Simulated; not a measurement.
Someone meant to run WB97X/STO-3G on C4H13OSi2, charge +1, singlet, at a GFN2-xTB geometry (a state made from the parent by changing its charge).

Input for the program:
Input:
```yaml
crystal:
  periodic: [false, false, false]
  atoms:
    - {symbol: C, position_ang: [5.41436039, -1.81705412, 1.15519345]}
    - {symbol: Si, position_ang: [2.92974954, 0.32305091, -0.19804587]}
    - {symbol: C, position_ang: [3.54849344, 3.22077751, -2.15199141]}
    - {symbol: O, position_ang: [0.12481796, -0.37339280, 0.35195238]}
    - {symbol: Si, position_ang: [-3.07732889, -0.99744484, 0.83379698]}
    - {symbol: C, position_ang: [-4.37283151, 2.12897781, 1.98113851]}
    - {symbol: C, position_ang: [-4.19553111, -2.01922019, -2.40240060]}
    - {symbol: H, position_ang: [6.25592482, -1.00396659, 2.84939931]}
    - {symbol: H, position_ang: [4.62479264, -3.64847784, 1.67445109]}
    - {symbol: H, position_ang: [6.94985577, -2.13722631, -0.17690975]}
    - {symbol: H, position_ang: [1.91269261, 4.47359824, -2.18291596]}
    - {symbol: H, position_ang: [3.98555472, 2.72612594, -4.10245881]}
    - {symbol: H, position_ang: [5.15522998, 4.28959406, -1.43715735]}
    - {symbol: H, position_ang: [-2.86945412, -2.98753744, 2.73028092]}
    - {symbol: H, position_ang: [-6.34419119, 1.94037961, 2.51877929]}
    - {symbol: H, position_ang: [-4.27790726, 3.58393132, 0.53081299]}
    - {symbol: H, position_ang: [-3.35828818, 2.82335597, 3.62761202]}
    - {symbol: H, position_ang: [-6.16831219, -2.58049255, -2.34115161]}
    - {symbol: H, position_ang: [-4.03685889, -0.50632985, -3.78625653]}
    - {symbol: H, position_ang: [-3.12841911, -3.62518283, -3.11226031]}
basis:
  gaussian:
    orbitals: STO-3G
hamiltonian:
  xc: {name: wB97X}
total_charge: 1
```

It wrote (shortened):

```
Functional definition: wB97X
660 factors; integrals over basis functions are off by at most 3.7e-5 eV
317 factors; integrals over basis functions are off by at most 1.4e-6 eV
mean field evaluation 1: about -21741.6918 eV, gradient 6.2e1 eV
mean field evaluation 2: about -21298.8140 eV, gradient 1.6e2 eV
mean field evaluation 4: about -21692.8544 eV, gradient 1.1e2 eV
mean field evaluation 8: about -21782.2899 eV, gradient 4.2e1 eV
mean field evaluation 16: about -21795.1223 eV, gradient 2.4e0 eV
mean field evaluation 32: about -21795.1844 eV, gradient 3.3e-5 eV
mean field evaluation 64: about -21795.1854 eV, gradient 1.3e-1 eV
mean field evaluation 96: about -21795.1813 eV, gradient 3.6e-1 eV
mean field evaluation 128: about -21795.1679 eV, gradient 6.8e-1 eV
mean field -21795.18783651 eV, -800.9583796829 hartree, gradient 5.1e-6 eV, S^2 0.000000; 12 other end points of the search recorded, 0 dependent functions left out
reference -21795.18776935 eV, -800.9583772146 hartree; 36, 36 occupied and 20, 20 virtual orbitals, 660 factors
Total energy: -21795.18776935 eV, -800.9583772146 hartree
```

### Question
Diagnose this run.

### Answer
Coordinates in bohr were typed under position_ang. The run ends without an error, but with the wrong result: -800.95838 Eh against -804.70902 Eh for the correct input (3.75 Eh). Mend: convert them to ångström.
Input:
```diff
   atoms:
-    - {symbol: C, position_ang: [5.41436039, -1.81705412, 1.15519345]}
-    - {symbol: Si, position_ang: [2.92974954, 0.32305091, -0.19804587]}
-    - {symbol: C, position_ang: [3.54849344, 3.22077751, -2.15199141]}
-    - {symbol: O, position_ang: [0.12481796, -0.37339280, 0.35195238]}
-    - {symbol: Si, position_ang: [-3.07732889, -0.99744484, 0.83379698]}
-    - {symbol: C, position_ang: [-4.37283151, 2.12897781, 1.98113851]}
-    - {symbol: C, position_ang: [-4.19553111, -2.01922019, -2.40240060]}
-    - {symbol: H, position_ang: [6.25592482, -1.00396659, 2.84939931]}
-    - {symbol: H, position_ang: [4.62479264, -3.64847784, 1.67445109]}
-    - {symbol: H, position_ang: [6.94985577, -2.13722631, -0.17690975]}
-    - {symbol: H, position_ang: [1.91269261, 4.47359824, -2.18291596]}
-    - {symbol: H, position_ang: [3.98555472, 2.72612594, -4.10245881]}
-    - {symbol: H, position_ang: [5.15522998, 4.28959406, -1.43715735]}
-    - {symbol: H, position_ang: [-2.86945412, -2.98753744, 2.73028092]}
-    - {symbol: H, position_ang: [-6.34419119, 1.94037961, 2.51877929]}
-    - {symbol: H, position_ang: [-4.27790726, 3.58393132, 0.53081299]}
-    - {symbol: H, position_ang: [-3.35828818, 2.82335597, 3.62761202]}
-    - {symbol: H, position_ang: [-6.16831219, -2.58049255, -2.34115161]}
-    - {symbol: H, position_ang: [-4.03685889, -0.50632985, -3.78625653]}
-    - {symbol: H, position_ang: [-3.12841911, -3.62518283, -3.11226031]}
+    - {symbol: C, position_ang: [2.86515613, -0.96154363, 0.61130205]}
+    - {symbol: Si, position_ang: [1.55035669, 0.17095118, -0.10480136]}
+    - {symbol: C, position_ang: [1.87778186, 1.70436206, -1.13878481]}
+    - {symbol: O, position_ang: [0.06605082, -0.19759096, 0.18624518]}
+    - {symbol: Si, position_ang: [-1.62845232, -0.52782508, 0.44122636]}
+    - {symbol: C, position_ang: [-2.31400278, 1.12660654, 1.04837335]}
+    - {symbol: C, position_ang: [-2.22017945, -1.06852531, -1.27129565]}
+    - {symbol: H, position_ang: [3.31049285, -0.53127624, 1.50783718]}
+    - {symbol: H, position_ang: [2.44733487, -1.93069133, 0.88608136]}
+    - {symbol: H, position_ang: [3.67770529, -1.13097146, -0.09361661]}
+    - {symbol: H, position_ang: [1.01215334, 2.36732624, -1.15514938]}
+    - {symbol: H, position_ang: [2.10906473, 1.44260372, -2.17092771]}
+    - {symbol: H, position_ang: [2.72803022, 2.26995542, -0.76051092]}
+    - {symbol: H, position_ang: [-1.51844973, -1.58093673, 1.44480244]}
+    - {symbol: H, position_ang: [-3.35720140, 1.02680467, 1.33288060]}
+    - {symbol: H, position_ang: [-2.26377103, 1.89653478, 0.28089414]}
+    - {symbol: H, position_ang: [-1.77712957, 1.49405564, 1.91964961]}
+    - {symbol: H, position_ang: [-3.26413024, -1.36553785, -1.23888408]}
+    - {symbol: H, position_ang: [-2.13621373, -0.26793822, -2.00360067]}
+    - {symbol: H, position_ang: [-1.65548810, -1.91836414, -1.64693723]}
 basis:
```
